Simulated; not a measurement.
C2H7B2F can be A, `BCB(C)F`, or B, `BC(F)BC`.

Program: an electronic-structure code. Geometries: PBE0-D4/def2-TZVP. ΔE: electronic, gas phase. CCSD(T)/CBS adds triple-zeta CCSD(T) − MP2 to the extrapolated MP2 energy (def2 sets, frozen cores). DFT in def2-TZVPP. B3LYP here is the variant with VWN-RPA as its local correlation; programs differ in this. Each species was taken in one conformer, which may not be the lowest.

Task: Which is lower in electronic energy at CCSD(T)/CBS, and by how much? (Best estimate.)

Result: The calculation gave: A, by 254.1 kJ/mol.

Task: Give E(B) − E(A) in kJ/mol with B3LYP, MP2/def2-TZVPP, HF/def2-TZVPP, PBE-D4, B3LYP-D4, ωB97M-V, B2PLYP. (Estimate.)

Result: The calculation gave: B3LYP 245.0, MP2/def2-TZVPP 264.0, HF/def2-TZVPP 251.3, PBE-D4 241.0, B3LYP-D4 245.0, ωB97M-V 248.7, B2PLYP 252.0. None reverses the order clearly.

Largest T1 diagnostic: 0.012.

From PBE to PBE0 (25 % exact exchange), in def2-TZVPP and without D4, E(B) − E(A) moves by +6.0 kJ/mol. In def2-TZVPP, CCSD(T) changes the Hartree–Fock value by +3.8 kJ/mol (the triples alone add +0.2 kJ/mol) and MP2 changes it by +12.7 kJ/mol.

Wall-clock times of runs on species here (12 atoms): PBE0-D4/def2-TZVPP single point (2 runs), 2.6 to 2.9 s each; CCSD(T)/def2-TZVPP single point (2 runs), 2.4 to 2.9 min each. They ran on 4 threads of Arm Neoverse V1. The hosts were shared, so the times are rough. The program was a development build.
